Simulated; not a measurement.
Program: an electronic-structure code.

Input:

```yaml
accuracy: low
crystal:
  lattice:
    - [11.518769, 0.0, 0.0]
    - [3.83959, 6.650365, 0.0]
    - [0.0, 0.0, 20.578765]
  atoms:
    - { symbol: H, position: [0.1111111, 0.1666667, 0.0485938] }
    - { symbol: H, position: [0.4444444, 0.1666667, 0.0485938] }
    - { symbol: H, position: [0.7777778, 0.1666667, 0.0485938] }
    - { symbol: H, position: [0.1111111, 0.6666667, 0.0485938] }
    - { symbol: H, position: [0.4444444, 0.6666667, 0.0485938] }
    - { symbol: H, position: [0.7777778, 0.6666667, 0.0485938] }
    - { symbol: Si, position: [0.1111111, 0.1666667, 0.1214845] }
    - { symbol: Si, position: [0.4444444, 0.1666667, 0.1214845] }
    - { symbol: Si, position: [0.7777778, 0.1666667, 0.1214845] }
    - { symbol: Si, position: [0.1111111, 0.6666667, 0.1214845] }
    - { symbol: Si, position: [0.4444444, 0.6666667, 0.1214845] }
    - { symbol: Si, position: [0.7777778, 0.6666667, 0.1214845] }
    - { symbol: Si, position: [-0.10537249, 0.33308675, 0.16369193] }
    - { symbol: Si, position: [0.2222612, 0.34752131, 0.15564899] }
    - { symbol: Si, position: [0.53726552, 0.34984653, 0.16258785] }
    - { symbol: Si, position: [-0.11153139, 0.8356089, 0.1620501] }
    - { symbol: Si, position: [0.21993135, 0.83391695, 0.16171042] }
    - { symbol: Si, position: [0.54903992, 0.84040898, 0.15745266] }
    - { symbol: Si, position: [-0.08108026, 0.32399837, 0.27765263] }
    - { symbol: Si, position: [0.24044143, 0.3395993, 0.27412419] }
    - { symbol: Si, position: [0.59433176, 0.33635535, 0.26594588] }
    - { symbol: Si, position: [-0.11526074, 0.84869103, 0.27156457] }
    - { symbol: Si, position: [0.18916074, 0.88005709, 0.27511776] }
    - { symbol: Si, position: [0.54614715, 0.84057227, 0.27250438] }
    - { symbol: Si, position: [-0.01950334, 0.00438324, 0.33516951] }
    - { symbol: Si, position: [0.32240472, 0.01787708, 0.30300777] }
    - { symbol: Si, position: [0.65379916, 0.03314548, 0.30131841] }
    - { symbol: Si, position: [0.01461869, 0.51837767, 0.31353858] }
    - { symbol: Si, position: [0.35327348, 0.50391193, 0.30430417] }
    - { symbol: Si, position: [0.70212266, 0.50732327, 0.30070909] }
    - { symbol: Cl, position: [0.34279276, 0.04902416, 0.40443485] }
    - { symbol: Cl, position: [0.63781038, 0.12086989, 0.39980567] }
    - { symbol: Cl, position: [0.01616408, 0.60085305, 0.41302117] }
    - { symbol: Cl, position: [0.33594857, 0.49991063, 0.40938158] }
    - { symbol: Cl, position: [0.71273498, 0.48233243, 0.40636953] }
    - { symbol: Si, position: [0.45120398, 0.66372879, 0.40945972], spin: 1.0 }
magnetization:
  spin_polarized: true
basis:
  ecutwfc: 420.0
kpoints:
  mp_grid: { grid: [1, 2, 1] }
hamiltonian:
  xc: pbesol
  pseudopotentials: { kind: paw, paw: { folder: soft_1 } }
scf:
  occupations: { method: fermi_dirac, width: 0.02 }
  lower_state_search: "off"
  max_iter: 2
md:
  timestep: 0.5
  n_steps: 25
  ensemble: nvt_langevin
  temperature: 1050.0
  initial_velocities: maxwell_boltzmann
  seed: 817626
  friction: 0.02
  constraints: [{ sites: [0, 1, 2, 3, 4, 5, 6, 7, 8, 9, 10, 11] }]
```

Run as:

```bash
$ dft run input.yaml --threads 4 --pin off --max-ram 10240MiB --backend cpu --events-out ev --progress --plain --runs-dir out
```

Q: What happens when this is run?

A: The calculation stopped without meeting its thresholds.

```
[...]
Error: did not converge after 2 iterations: dr2 = 7.77e0 (threshold 1.00e-7), under the density mixer `msr1`, which `scf.mixing.algorithm: auto` chose by the deck's other keys (type `scf.mixing.algorithm: msr1` to keep it); raise `scf.max_iter`, which need not help a stalled SCF, or adjust the mixing (`scf.mixing`) or, under a smearing, its width (`scf.occupations.width`, in either direction: another width is another result); this run sums exchange and correlation on more points than the dense …
```

Run time: the run behind this (36 atoms in its input, 2 SCF iterations) lasted 3.9 s of wall time on 4 threads of Intel Xeon 6975P-C (Granite Rapids), with a peak memory of 3 GiB. The host was shared, and the program was a development build.
